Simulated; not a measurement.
Saddle point of C₂H₁₀ClNSi, singlet (SiH₃Cl ([SiH3][Cl]) + C₂H₇N (CNC) → C₂H₈ClNSi (CN(C)[SiH2]Cl) + H₂; bonds formed: Si1–N7, H2–H6; bonds broken: Si1–H2, H6–N7), PBE0-D4/def2-TZVP structure:

```tsv
atom	x (Å)	y (Å)	z (Å)
Si1	-0.9543	0.7070	-0.9736
H2	-0.5763	2.0397	0.2635
H3	-0.9923	-0.5108	-1.8523
H4	-2.3539	0.8614	-0.5166
Cl5	-0.2145	2.0244	-2.3976
H6	-0.2097	1.1355	0.7250
N7	0.0894	-0.0342	0.3746
C8	1.5149	-0.0454	0.0704
C9	-0.3940	-1.2739	0.9628
H10	2.0849	-0.3182	0.9624
H11	1.8212	0.9538	-0.2504
H12	1.7484	-0.7546	-0.7301
H13	0.1972	-1.5229	1.8476
H14	-1.4364	-1.1585	1.2634
H15	-0.3247	-2.1030	0.2510
```

Energies are electronic, without zero-point energy. Barriers and step energies count from the start structure reached by relaxing down the imaginary mode; all methods use the PBE0-D4 structures, on which another method's saddle can fall below an end. Computed with an electronic-structure code (basis: def2-TZVPP, with def2-QZVPP for the basis limit); correlated methods freeze the cores. B3LYP uses VWN-RPA correlation. Extrapolation: Hartree–Fock as exp(−7.88 √X), correlation as X^−2.97.

```
      method  barrier (eV)  step energy (eV)
       SPW92         1.538             0.152
      PBE-D4         1.701            -0.047
     BLYP-D4         1.803            -0.180
   r2SCAN-D4         1.813            -0.063
      B97M-V             ?            -0.071
     PBE0-D4         1.863            -0.017
    B3LYP-D4         1.933            -0.141
  r2SCAN0-D4         1.933            -0.035
    BHLYP-D4         2.140            -0.109
CAM-B3LYP-D4             ?            -0.101
     wB97X-V         2.033            -0.055
     wB97M-V         2.003            -0.053
      B2PLYP         2.021            -0.121
    PBE-QIDH             ?            -0.020
  RPA on PBE         2.044            -0.063
          HF         2.565            -0.181
         MP2         1.970            -0.114
        CCSD         2.143            -0.056
     CCSD(T)         2.050            -0.058
```

Question: Fill in the withheld barriers. (Judge from chemistry; the value comes from the calculation.)

Answer: Computed: CAM-B3LYP-D4 2.006; PBE-QIDH 1.993; B97M-V 1.870 eV. Each is the energy of the saddle less that of the start structure, by the same method.

For comparison, the barrier by CCSD(T) at an estimated basis limit (MP2 extrapolated from triple and quadruple zeta, plus CCSD(T) − MP2 in triple zeta) is 2.029 eV.

T1 diagnostic: at most 0.011.

Labels in which every atom is bracketed show which atoms are joined, not bond orders.

For scale, one of the runs: CCSD(T)/def2-TZVPP, 317 basis functions, launched by `dft run in.yaml --threads 8 --pin off --events-out ev --progress --plain --max-ram 19148MiB`. Time: 3.6 min of wall clock on 8 CPU threads of an Arm Neoverse V2; the host was shared. Peak host memory: 12 GiB.
